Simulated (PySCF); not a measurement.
PySCF was given this input:
```python
from pyscf import gto, scf, dft

mol = gto.Mole()
mol.atom = '''
    Si   -0.000000   -0.000000   -0.548582
    O     0.000000    0.000000    0.960019
'''
mol.basis = '6-31g*'
mol.charge = 0
mol.spin = 0
mol.verbose = 4
mol.build()

mf = dft.RKS(mol)
mf.xc = 'tpss'
mf.kernel()
```

Task: What does this run give for the total energy, nuclear repulsion energy, dipole moment, Mulliken (on the basis functions themselves) charges in atom order, HOMO energy, HOMO-LUMO gap?

Result: 
- total energy: -364.7247 Eh
- nuclear repulsion energy: 39.2866 Eh
- dipole moment: 2.31 D
- Mulliken (on the basis functions themselves) charges in atom order: Si1 0.44, O2 -0.44
- HOMO energy: -7.41 eV
- HOMO-LUMO gap: 4.95 eV
